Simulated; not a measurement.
The numbers below are computed, except where a source is named.
Cn, 112 electrons, occupied as [Hg] 5f14 6p5 6d10 7s2 7d1 (a chosen configuration; the ground configuration is not known). Level of theory: scalar-relativistic Kohn-Sham, RPBE, spin-polarised, spherical densities, point nucleus; open shells are filled with parallel spins first (spin-orbit coupling, left out, can overturn this in heavy ions) (a radial shooting solver on a logarithmic mesh with Libxc functionals).

Unscreened Slater integrals over Kohn-Sham orbitals (eV). They are taken over the spin-up orbitals. Empty in this configuration: 7p.

F0(7d,7d): 2.4850
F2(7d,7d): 1.3648
F4(7d,7d): 0.90837
F0(7d,7s): 3.1430
G2(7d,7s): 0.044574
F0(7d,6d): 3.1577
F2(7d,6d): 0.22378
F4(7d,6d): 0.055057
G0(7d,6d): 0.024913
G2(7d,6d): 0.030025
G4(7d,6d): 0.024020
F0(7d,6p): 3.1697
F2(7d,6p): 0.13150
G1(7d,6p): 0.042647
G3(7d,6p): 0.028743
F0(7d,7p): 3.0969
F2(7d,7p): 0.77534
G1(7d,7p): 0.48669
G3(7d,7p): 0.29285
F0(7s,7s): 10.795
F0(7s,6d): 12.183
G2(7s,6d): 4.2495
F0(7s,6p): 13.098
G1(7s,6p): 1.5598
F0(7s,7p): 8.0024
G1(7s,7p): 3.6747
F0(6d,6d): 14.953
F2(6d,6d): 7.9418
F4(6d,6d): 5.3236
F0(6d,6p): 17.167
F2(6d,6p): 8.4401
G1(6d,6p): 9.4703
G3(6d,6p): 5.9779
F0(6d,7p): 8.4125
F2(6d,7p): 2.7190
G1(6d,7p): 1.2870
G3(6d,7p): 0.99338
F0(6p,6p): 21.139
F2(6p,6p): 11.597
F0(6p,7p): 8.6825
F2(6p,7p): 1.8280
G0(6p,7p): 0.26243
G2(6p,7p): 0.36513
F0(7p,7p): 6.7470
F2(7p,7p): 3.5802

Derived for the open shells (J is the average intra-shell exchange parameter used in DFT+U). 6p: J = F2/5 = 2.319 eV. 7d: Racah B = F2/49 - 5 F4/441 = 0.01755 eV, C = 35 F4/441 = 0.07209 eV, C/B = 4.11, F4/F2 = 0.666, J = (F2 + F4)/14 = 0.1624 eV.

Timing: the run behind this needed 0.88 s (wall time) on one thread of Arm Neoverse N1. The host was shared, so the time is rough.
